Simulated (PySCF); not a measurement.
All of these have the formula C7H10O. Computed with TDDFT PBE0/def2-SVPD, vertical, gas phase, core orbitals frozen in the response in PySCF. Geometries: GFN2-xTB; one conformer of each isolated species. Triplets are in the Tamm–Dancoff approximation.

A. `C=C[C@H]1C=COCC1`
B. `O=C[C@H]1[C@@H]2CC[C@H]1C2`
C. `O=C[C@@H]1C[C@@H]2C[C@@H]2C1`
D. `C=C(C)[C@@H]1C=CCO1`

Lowest singlet levels (six at most, fewer where fewer were computed) with oscillator strengths:

1. 293 nm (f 0.000); 178 nm (f 0.024); 173 nm (f 0.010); 173 nm (f 0.032); 169 nm (f 0.195); 167 nm (f 0.029); T1 3.59 eV
2. 217 nm (f 0.117); 203 nm (f 0.014); 188 nm (f 0.057); 182 nm (f 0.030); 179 nm (f 0.034); 177 nm (f 0.072); T1 4.23 eV
3. 219 nm (f 0.030); 198 nm (f 0.047); 192 nm (f 0.090); 187 nm (f 0.015); 177 nm (f 0.043); 172 nm (f 0.193); T1 4.29 eV
4. 288 nm (f 0.000); 206 nm (f 0.001); 198 nm (f 0.001); 174 nm (f 0.009); 166 nm (f 0.020); 164 nm (f 0.032); T1 3.68 eV

Problem. Which spectrum belongs to which structure?

Solution. 1 = B, 2 = A, 3 = D, 4 = C.
- A: S1 at 5.71 eV, HOMO→LUMO (96%); Löwdin shares by element: HOMO carbon 58% or more, oxygen 25% (atoms not listed hold the other 17%); LUMO carbon 68% or more (atoms not listed hold the other 32%); HOMO -6.47 and LUMO 0.14 eV.
- B: S1 at 4.23 eV, HOMO→LUMO (98%); S1 has the pattern of n→π* at C=O; HOMO -7.29 and LUMO -0.74 eV.
- C: S1 at 4.30 eV, HOMO→LUMO (97%); S1 has the pattern of n→π* at C=O; HOMO -7.45 and LUMO -0.83 eV.
- D: S1 at 5.67 eV, HOMO→LUMO (94%); Löwdin shares by element: HOMO carbon 35% or more, oxygen 26% (atoms not listed hold the other 39%); LUMO carbon 68% or more (atoms not listed hold the other 31%); HOMO -6.94 and LUMO -0.13 eV.
B and C have S1 within 0.08 eV of each other; their strongest listed levels stand at 7.33 eV (f 0.195) and 7.54 eV (f 0.032).
A and D have S1 within 0.05 eV of each other; their strongest listed levels stand at 5.71 eV (f 0.117) and 7.22 eV (f 0.193).

Timing: 4 timed runs behind this (TDDFT PBE0/def2-SVPD; inputs of 18 atoms) needed 23 to 88 s of wall time each, on one thread of various AMD EPYC and Arm Neoverse processors. The hosts were shared, so the times are rough.
